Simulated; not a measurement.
Relaxation of [Ge3H7]+ (intended: bonds 2 Ge–Ge, 7 Ge–H; every atom displaced at random, sigma 0.40 A). Method: B3LYP (VWN5)/def2-TZVP, restricted.

Input:
```yaml
crystal:
  periodic: [false, false, false]
  atoms:
    - { symbol: Ge, position_ang: [1.9371, 0.5111, 0.1477] }
    - { symbol: Ge, position_ang: [0.6264, -0.4433, -0.0218] }
    - { symbol: Ge, position_ang: [-2.8949, 0.4065, 0.1151] }
    - { symbol: H, position_ang: [3.4489, -1.2484, 0.1865] }
    - { symbol: H, position_ang: [2.6344, 0.8394, 1.3032] }
    - { symbol: H, position_ang: [3.1007, 1.8668, -0.8906] }
    - { symbol: H, position_ang: [0.0529, -1.5137, -1.5975] }
    - { symbol: H, position_ang: [-3.0178, -1.9444, 0.0869] }
    - { symbol: H, position_ang: [-3.8987, 0.5744, -0.6443] }
    - { symbol: H, position_ang: [-1.989, 0.9516, 1.3148] }
basis:
  gaussian: { orbitals: def2-TZVP }
hamiltonian:
  xc: b3lyp5
total_charge: 1
magnetization:
  spin_polarized: false
relax:
  f_tol: 0.004
  max_steps: 150
  escape_saddle: false
```

Output:

```
[...]
integrals: 0.14 GiB planned
1475 factors; their error is unknown
mean field: 1.42 GiB planned
mean field -169653.99792097 eV, -6234.6694279855 hartree, gradient 6.0e-5 eV, S^2 0.000000; 0 other end points of the search recorded, 0 dependent functions left out
the calculation of the forces begins
reference -169653.99823309 eV, -6234.6694394560 hartree; 51, 51 occupied and 135, 135 virtual orbitals, 1475 factors
relax step  18: F+E_penalty+E_count = -169653.99792097 eV  Δ(F+E_penalty+E_count) = -4.594e-5 eV  max|allowed force component| = 1.591e-2 eV/Å  Δτ_max = 0.0243 Å  (26 SCF iters, accepted)
these checks for a lower state are left out or cut short: starts, cluster_reference, orbital_swaps, neighbouring_geometries, increment
integrals: 0.14 GiB planned
1475 factors; their error is unknown
mean field: 1.42 GiB planned
mean field -169653.99795725 eV, -6234.6694293190 hartree, gradient 6.0e-5 eV, S^2 0.000000; 0 other end points of the search recorded, 0 dependent functions left out
the calculation of the forces begins
reference -169653.99826958 eV, -6234.6694407969 hartree; 51, 51 occupied and 135, 135 virtual orbitals, 1475 factors
relax step  19: F+E_penalty+E_count = -169653.99795725 eV  Δ(F+E_penalty+E_count) = -3.629e-5 eV  max|allowed force component| = 2.565e-2 eV/Å  Δτ_max = 0.0279 Å  (26 SCF iters, accepted)
these checks for a lower state are left out or cut short: starts, cluster_reference, orbital_swaps, neighbouring_geometries, increment
integrals: 0.14 GiB planned
1475 factors; their error is unknown
mean field: 1.42 GiB planned
mean field -169653.99795013 eV, -6234.6694290573 hartree, gradient 5.9e-5 eV, S^2 0.000000; 0 other end points of the search recorded, 0 dependent functions left out
the calculation of the forces begins
reference -169653.99826254 eV, -6234.6694405380 hartree; 51, 51 occupied and 135, 135 virtual orbitals, 1475 factors
relax step  20: F+E_penalty+E_count = -169653.99795013 eV  Δ(F+E_penalty+E_count) = +7.121e-6 eV  max|allowed force component| = 3.059e-2 eV/Å  Δτ_max = 0.0125 Å  (26 SCF iters, rejected (line search))
these checks for a lower state are left out or cut short: starts, cluster_reference, orbital_swaps, neighbouring_geometries, increment
integrals: 0.14 GiB planned
1475 factors; their error is unknown
mean field: 1.42 GiB planned
mean field evaluation 160: about -169653.9980 eV, gradient 1.7e-4 eV
mean field -169653.99802872 eV, -6234.6694319454 hartree, gradient 1.5e-5 eV, S^2 0.000000; 0 other end points of the search recorded, 0 dependent functions left out
the calculation of the forces begins
reference -169653.99834104 eV, -6234.6694434229 hartree; 51, 51 occupied and 135, 135 virtual orbitals, 1475 factors
relax step  21: F+E_penalty+E_count = -169653.99802872 eV  Δ(F+E_penalty+E_count) = -7.147e-5 eV  max|allowed force component| = 1.218e-2 eV/Å  Δτ_max = 0.0061 Å  (23 SCF iters, accepted)
these checks for a lower state are left out or cut short: starts, cluster_reference, orbital_swaps, neighbouring_geometries, increment
integrals: 0.14 GiB planned
1475 factors; their error is unknown
mean field: 1.42 GiB planned
mean field -169653.99805749 eV, -6234.6694330026 hartree, gradient 8.6e-5 eV, S^2 0.000000; 0 other end points of the search recorded, 0 dependent functions left out
the calculation of the forces begins
reference -169653.99836982 eV, -6234.6694444804 hartree; 51, 51 occupied and 135, 135 virtual orbitals, 1475 factors
relax step  22: F+E_penalty+E_count = -169653.99805749 eV  Δ(F+E_penalty+E_count) = -2.877e-5 eV  max|allowed force component| = 5.804e-4 eV/Å  Δτ_max = 0.0040 Å  (21 SCF iters, accepted)
these checks for a lower state are left out or cut short: starts, cluster_reference, orbital_swaps, neighbouring_geometries, increment
integrals: 0.14 GiB planned
1475 factors; their error is unknown
mean field: 1.42 GiB planned
mean field -169653.99807705 eV, -6234.6694337213 hartree, gradient 5.9e-5 eV, S^2 0.000000; 0 other end points of the search recorded, 0 dependent functions left out
the calculation of the forces begins
reference -169653.99838947 eV, -6234.6694452028 hartree; 51, 51 occupied and 135, 135 virtual orbitals, 1475 factors
relax step  23: F+E_penalty+E_count = -169653.99807705 eV  Δ(F+E_penalty+E_count) = -1.956e-5 eV  max|allowed force component| = 1.082e-3 eV/Å  Δτ_max = 0.0164 Å  (25 SCF iters, accepted)
these checks for a lower state are left out or cut short: starts, cluster_reference, orbital_swaps, neighbouring_geometries, increment
integrals: 0.14 GiB planned
1475 factors; their error is unknown
mean field: 1.42 GiB planned
mean field -169653.99808960 eV, -6234.6694341826 hartree, gradient 6.6e-5 eV, S^2 0.000000; 0 other end points of the search recorded, 0 dependent functions left out
the calculation of the forces begins
reference -169653.99840231 eV, -6234.6694456744 hartree; 51, 51 occupied and 135, 135 virtual orbitals, 1475 factors
relax step  24: F+E_penalty+E_count = -169653.99808960 eV  Δ(F+E_penalty+E_count) = -1.255e-5 eV  max|allowed force component| = 1.475e-2 eV/Å  Δτ_max = 0.0513 Å  (25 SCF iters, accepted)
these checks for a lower state are left out or cut short: starts, cluster_reference, orbital_swaps, neighbouring_geometries, increment
integrals: 0.14 GiB planned
1475 factors; their error is unknown
mean field: 1.42 GiB planned
mean field -169653.99810801 eV, -6234.6694348592 hartree, gradient 5.7e-5 eV, S^2 0.000000; 0 other end points of the search recorded, 0 dependent functions left out
the calculation of the forces begins
reference -169653.99842065 eV, -6234.6694463486 hartree; 51, 51 occupied and 135, 135 virtual orbitals, 1475 factors
relax step  25: F+E_penalty+E_count = -169653.99810801 eV  Δ(F+E_penalty+E_count) = -1.841e-5 eV  max|allowed force component| = 5.252e-3 eV/Å  Δτ_max = 0.0107 Å  (27 SCF iters, accepted)
these checks for a lower state are left out or cut short: starts, cluster_reference, orbital_swaps, neighbouring_geometries, increment
integrals: 0.14 GiB planned
1475 factors; their error is unknown
mean field: 1.42 GiB planned
mean field -169653.99811253 eV, -6234.6694350254 hartree, gradient 1.3e-5 eV, S^2 0.000000; 0 other end points of the search recorded, 0 dependent functions left out
the calculation of the forces begins
reference -169653.99842515 eV, -6234.6694465139 hartree; 51, 51 occupied and 135, 135 virtual orbitals, 1475 factors
relax step  26: F+E_penalty+E_count = -169653.99811253 eV  Δ(F+E_penalty+E_count) = -4.523e-6 eV  max|allowed force component| = 5.413e-3 eV/Å  Δτ_max = 0.0055 Å  (23 SCF iters, accepted)
these checks for a lower state are left out or cut short: starts, cluster_reference, orbital_swaps, neighbouring_geometries, increment
integrals: 0.14 GiB planned
1475 factors; their error is unknown
mean field: 1.42 GiB planned
mean field evaluation 192: about -169653.9981 eV, gradient 5.9e-5 eV
mean field -169653.99812100 eV, -6234.6694353366 hartree, gradient 5.9e-5 eV, S^2 0.000000; 0 other end points of the search recorded, 0 dependent functions left out
the calculation of the forces begins
reference -169653.99843364 eV, -6234.6694468260 hartree; 51, 51 occupied and 135, 135 virtual orbitals, 1475 factors
relax step  27: F+E_penalty+E_count = -169653.99812100 eV  Δ(F+E_penalty+E_count) = -8.468e-6 eV  max|allowed force component| = 2.892e-3 eV/Å  Δτ_max = 0.0194 Å  (26 SCF iters, accepted)
integrals: 0.14 GiB planned
1475 factors; their error is unknown
mean field: 1.42 GiB planned
mean field -169653.99812100 eV, -6234.6694353366 hartree, gradient 5.9e-5 eV, S^2 0.000000; 1 other end points of the search recorded, 0 dependent functions left out
the calculation of the forces begins
reference -169653.99843364 eV, -6234.6694468259 hartree; 51, 51 occupied and 135, 135 virtual orbitals, 1475 factors
Total energy: -169653.99843364 eV, -6234.6694468259 hartree
Atom 0 at     2.273122     0.365060     0.167063 Å, force    -0.002565    -0.000591     0.000507 eV/Å
Atom 1 at     0.016787    -0.357258    -0.596350 Å, force     0.001163     0.001552     0.001456 eV/Å
Atom 2 at    -2.286751    -0.078512     0.304334 Å, force    -0.000099     0.000157    -0.001161 eV/Å
Atom 3 at     3.040698    -0.954924     0.282634 Å, force     0.000483    -0.000166     0.000423 eV/Å
Atom 4 at     2.083970     1.107447     1.486649 Å, force     0.001758     0.000838     0.000922 eV/Å
Atom 5 at     2.758843     1.242718    -0.990523 Å, force     0.000309     0.000535    -0.000595 eV/Å
Atom 6 at     0.055507    -1.160083    -1.921543 Å, force    -0.000844    -0.001963    -0.002892 eV/Å
Atom 7 at    -2.726884    -1.524553     0.553802 Å, force    -0.000298    -0.000245     0.000241 eV/Å
Atom 8 at    -3.038965     0.586769    -0.851546 Å, force     0.000486    -0.000095     0.000543 eV/Å
Atom 9 at    -2.176327     0.773336     1.565481 Å, force    -0.000392    -0.000024     0.000556 eV/Å
Dipole moment:     0.002606    -0.055268    -0.092839 e Å
```

Vibrations at the relaxed geometry, end of the output:

```
Atom 1 at     0.016787    -0.357258    -0.596350 Å, force     0.001284     0.001584     0.001809 eV/Å
Atom 2 at    -2.286751    -0.078512     0.304334 Å, force    -0.000207     0.000147    -0.001413 eV/Å
Atom 3 at     3.040697    -0.954924     0.282634 Å, force     0.000507    -0.000133     0.000419 eV/Å
Atom 4 at     2.083970     1.107447     1.486649 Å, force     0.001765     0.000849     0.000958 eV/Å
Atom 5 at     2.758843     1.242718    -0.990523 Å, force     0.000304     0.000589    -0.000617 eV/Å
Atom 6 at     0.055507    -1.160083    -1.921543 Å, force    -0.000851    -0.001949    -0.002935 eV/Å
Atom 7 at    -2.726884    -1.524553     0.553802 Å, force    -0.000313    -0.000236     0.000269 eV/Å
Atom 8 at    -3.038965     0.586769    -0.851546 Å, force     0.000512    -0.000097     0.000593 eV/Å
Atom 9 at    -2.176327     0.773336     1.565481 Å, force    -0.000377    -0.000029     0.000580 eV/Å
Dipole moment:     0.002607    -0.055268    -0.092843 e Å
Vibrations: 22.36 25.90 58.78 181.91 265.20 311.47 364.73 417.07 489.48 499.32 656.38 751.59 766.57 848.46 851.52 854.08 858.85 2100.56 2153.27 2153.79 2173.62 2173.97 2203.54 2204.91 cm⁻¹, zero-point energy 1.449828 eV
```

Outcome: the intended bonds are there; minimum. Bonds are judged by distance (1.2 times the sum of covalent radii, 1.32 for bridging hydrogen, 1.5 where pieces are held stiffly; atoms across a flat four-ring of two O, N, S or halogen bridges, and doubly bridged s-block atoms, are not joined).
